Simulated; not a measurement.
Reaction (cleavage of the Sb–Al bond): `[F][SbH][AlH2]` + CH₃OH → `C[O][SbH][F]` + `[AlH3]`

Program: an electronic-structure code. Geometries: PBE0-D4/def2-TZVP. ΔE: electronic, gas phase. CCSD(T)/CBS adds triple-zeta CCSD(T) − MP2 to the extrapolated MP2 energy (def2 sets, frozen cores). This one scheme is used for every species. DFT in def2-TZVPP. B3LYP here is the variant with VWN-RPA as its local correlation; programs differ in this. Elements past krypton have def2 core potentials. For Sb outer-core shells are correlated without core-valence functions, which leaves a few kJ/mol of doubt a bond. One conformer a species, not always the lowest.

Question: Is it downhill or uphill in electronic energy at CCSD(T)/CBS, and by how much? (An estimate is asked.)

Answer: Computed: Uphill: ΔE = +0.10 eV.

Question: What do these levels give: BLYP-D4, ωB97X-V, revPBE, B3LYP, r2SCANh, BHLYP, MP2/def2-SVP, CCSD(T)/def2-SVP, MP2/def2-QZVPP, SCS-MP2/def2-QZVPP, MP2/CBS(def2), CCSD/CBS(def2)? (Estimate.)

Answer: Computed: BLYP-D4 0.01, ωB97X-V 0.05, revPBE 0.24, B3LYP 0.12, r2SCANh 0.16, BHLYP 0.13, MP2/def2-SVP 0.09, CCSD(T)/def2-SVP 0.16, MP2/def2-QZVPP 0.05, SCS-MP2/def2-QZVPP 0.01, MP2/CBS(def2) 0.06, CCSD/CBS(def2) 0.12 eV.

Largest T1 diagnostic among the species: 0.015.

From BLYP to BHLYP (50 % exact exchange), in def2-TZVPP and without D4, ΔE moves by +0.06 eV. At CCSD(T), def2-SVP lies +0.06 eV from the extrapolated value and def2-TZVPP −0.00 eV. The D4 term adds −0.04 eV with B3LYP and −0.02 eV with PBE0; it sums over pairs of atoms, weighted by their polarisabilities, and B3LYP, whose exchange is more repulsive, gets the larger term.

Wall times of runs on species here (4 to 8 atoms): CCSD(T)/def2-SVP single point (4 runs), 0.15 to 5.5 s each; wB97X-V/def2-TZVPP single point (4 runs), 1.3 to 7 s each; MP2/def2-QZVPP single point (2 runs), 6.5 to 18 s each; CCSD(T)/def2-QZVPP single point (2 runs), 4.9 to 87 s each. They ran on 2 threads of Intel Xeon Platinum 8581C (where recorded). Some hosts were shared with other jobs. The program was a development build.
